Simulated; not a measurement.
Lv, configuration [Rn] 5f14 6d9 7s2 7p5 (a chosen configuration; the ground configuration is not known).

All-electron calculation, Dirac Kohn-Sham, PBE, spin-unpolarised, spherical densities, finite nucleus; open shells are shared between the two j in proportion to 2j + 1; Fermi nuclear charge, rms radius 6.12 fm (estimated from 0.836 A^(1/3) + 0.57 fm). Program: a radial shooting solver on a logarithmic mesh with Libxc functionals.

Energy parts (hartree):
part                        energy
total                  -52238.4952
kinetic                 77911.2827
electron-nucleus      -147718.8635
Hartree                 18325.7433
exchange-correlation     -756.6576

Orbitals (lengths in bohr, moments of r in powers of bohr; r(max) is where P^2 peaks; r(90%) holds 90 % of the orbital's charge):
orbital     occ.  eigenvalue (hartree)    r(max)   <1/r>      <r^2>  r(90%)
1s1/2          2             -7753.558  0.004763   204.4  0.0001238  0.0176
2s1/2          2             -1604.269   0.03223   55.60   0.001744  0.0610
2p1/2          2             -1570.195   0.02033   57.02   0.001095  0.0509
2p3/2          4             -1080.753   0.03314   30.00   0.002242  0.0699
3s1/2          2             -433.8368   0.09351   19.22    0.01164   0.149
3p1/2          2             -415.7276   0.08446   19.46    0.01005   0.141
3p3/2          4             -296.6385    0.1091   12.29    0.01603   0.176
3d3/2          4             -266.8937   0.08220   12.19    0.01168   0.155
3d5/2          6             -247.5460   0.08808   11.21    0.01317   0.164
4s1/2          2             -126.5134    0.2075   8.117    0.05236   0.309
4p1/2          2             -117.3052    0.2012   8.097    0.05034   0.305
4p3/2          4             -82.96867    0.2460   5.672    0.07410   0.368
4d3/2          4             -68.37660    0.2320   5.504    0.06986   0.363
4d5/2          6             -63.06646    0.2431   5.154    0.07645   0.379
4f5/2          6             -43.97380    0.1977   4.946    0.06462   0.360
4f7/2          8             -42.39313    0.2024   4.816    0.06748   0.367
5s1/2          2             -34.32049    0.4117   3.752     0.2000   0.595
5p1/2          2             -30.07435    0.4135   3.668     0.2053   0.606
5p3/2          4             -19.98810    0.4962   2.730     0.2972   0.728
5d3/2          4             -13.73389    0.5098   2.532     0.3298   0.776
5d5/2          6             -12.34512    0.5321   2.387     0.3607   0.811
6s1/2          2              -7.08078    0.8031   1.703     0.7924    1.18
6p1/2          2              -5.45544    0.8353   1.601     0.8828    1.26
5f5/2          6              -4.87774    0.5618   2.046     0.4646   0.946
5f7/2          8              -4.56406    0.5735   1.992     0.4864   0.968
6p3/2          4              -3.13696     1.021   1.203      1.358    1.56
6d3/2        3.6              -1.19065     1.175  0.9729      2.041    1.96
6d5/2        5.4              -0.97833     1.240  0.9070      2.321    2.09
7s1/2          2              -0.84442     1.727  0.6804      4.175    2.76
7p1/2    1.66667              -0.44092     1.943  0.5747      5.806    3.31
7p3/2    3.33333              -0.17549     2.614  0.3965      11.63    4.76

The highest occupied level is 7p3/2 at -4.775 eV. The electron density at the nucleus is 5.052e+07 e/bohr^3.

Cost: the run behind this needed 0.23 s on one thread (processor not recorded).
